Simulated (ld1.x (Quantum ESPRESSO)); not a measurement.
**LDA (PZ) RRKJ dataset for tungsten, scalar-relativistic all-electron reference.**

| Quantity | Value |
| --- | --- |
| Element | W |
| Generator | ld1.x (Quantum ESPRESSO) 7.5 |
| Type | norm-conserving RRKJ (Kleinman–Bylander form) |
| Functional | LDA (PZ) |
| Relativity | scalar-relativistic |
| Frozen core | [Xe] 4f14 |
| Valence charge | 6 |
| Reference configuration | 5d4 6s1 6p0 (charge +1) |
| Partial waves | 6s (bound): rc 2.00 bohr; 6p (bound, empty): rc 2.65 bohr; 5f channel at -0.2 Ry: rc 2.20 bohr; 5d (bound): rc 1.45 bohr |
| Local potential | the d channel |
| Core correction | none |

**Question.** Does this generation succeed?

**Answer.** No. ld1.x (Quantum ESPRESSO) 7.5 stopped with "compute_chi: n is too large": the Bessel-function wave could not be built (negative determinant in compute_phi), and the routine for χ then failed on it.

The run behind this lasted 0.13 s of wall time on one thread (processor not recorded).
